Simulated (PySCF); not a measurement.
CH4AlClOSe, SMILES C[O][Al]([Cl])[SeH].

Coordinates come from a ωB97X-D3(BJ)/def2-SVP optimisation. The structure was generated by enumeration; whether it is a known compound was not checked. The values are those of a single conformer.

Two levels are set side by side: TDDFT-PBE/def2-SVPD (PySCF) and TDDFT-LC-ωPBE/def2-SVPD (PySCF). Vertical, same geometry. The lowest singlet is HOMO→LUMO 100 % with PBE and HOMO→LUMO+2 52 %, HOMO→LUMO 25 %, HOMO→LUMO+3 15 % with the other functional; states are paired by order. Differences are taken from unrounded values.

```
quantity                               TDDFT-LC-ωPBE
-------------------------------------  -------------
lowest singlet excitation (eV)                  5.89
lowest triplet excitation (TDA) (eV)            5.40
first bright state (f over 0.05) (eV)           6.74
its oscillator strength                         0.06
```

### Question
What does TDDFT-PBE give, and how far is it from TDDFT-LC-ωPBE? (The exact figures need the calculation; the answer reports its results.)

### Answer

```
quantity                               TDDFT-PBE  TDDFT-PBE minus TDDFT-LC-ωPBE
-------------------------------------  ---------  -----------------------------
lowest singlet excitation (eV)              4.73                          -1.16
lowest triplet excitation (TDA) (eV)        4.48                          -0.92
first bright state (f over 0.05) (eV)       5.58                          -1.16
its oscillator strength                     0.06                           0.00
```

Functionals without exact exchange tend to place singlet excitations lower, as here. Differences between two approximate levels are no errors against the true value.

Rough cost on one machine, each run with all the roots and properties that it gave: TDDFT-LC-ωPBE against TDDFT-PBE about 8 times.
